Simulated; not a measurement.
The numbers below are computed, except where a source is named.
Mt, configuration [Hg] 5f14 6p5 6d8 7s2 (a chosen configuration; the ground configuration is not known). Code: a radial shooting solver on a logarithmic mesh with Libxc functionals. Model: Dirac Kohn-Sham, PBEsol, spin-unpolarised, spherical densities, finite nucleus; open shells are shared between the two j in proportion to 2j + 1; Fermi nuclear charge, rms radius 6.02 fm (estimated from 0.836 A^(1/3) + 0.57 fm).

Normalised radial functions P(r) = r R(r) (large component), r in bohr:

| r | 7s1/2 | 6d3/2 |
|---|---|---|
| 0.0004619 | 0.0302 | 0.0000 |
| 0.0007524 | 0.0393 | 0.0000 |
| 0.001216 | 0.0492 | 0.0001 |
| 0.001981 | 0.0585 | 0.0003 |
| 0.003201 | 0.0629 | 0.0008 |
| 0.005215 | 0.0552 | 0.0025 |
| 0.008428 | 0.0260 | 0.0072 |
| 0.01373 | -0.0292 | 0.0209 |
| 0.02237 | -0.0837 | 0.0561 |
| 0.03614 | -0.0640 | 0.1245 |
| 0.05888 | 0.0676 | 0.1974 |
| 0.09516 | 0.1055 | 0.1263 |
| 0.155 | -0.1241 | -0.1752 |
| 0.2505 | -0.0463 | -0.2013 |
| 0.4081 | 0.2289 | 0.3190 |
| 0.6648 | -0.2441 | 0.1613 |
| 1.074 | -0.1477 | -0.6391 |
| 1.75 | 0.5885 | -0.7808 |
| 2.829 | 0.6314 | -0.3924 |
| 4.608 | 0.2299 | -0.0950 |
| 7.447 | 0.0296 | -0.0096 |
| 12.13 | 0.0008 | -0.0002 |

7s1/2: eigenvalue -8.386 eV, 6 radial nodes at r = 0.0109, 0.0472, 0.123, 0.265, 0.541, 1.18 bohr, <r> = 2.65 bohr, 90 % of the charge inside 3.90 bohr. 6d3/2: eigenvalue -8.175 eV, 3 radial nodes at r = 0.120, 0.308, 0.734 bohr, <r> = 1.84 bohr, 90 % of the charge inside 2.82 bohr.

Cost: the calculation behind this needed 0.16 s on one thread (processor not recorded).
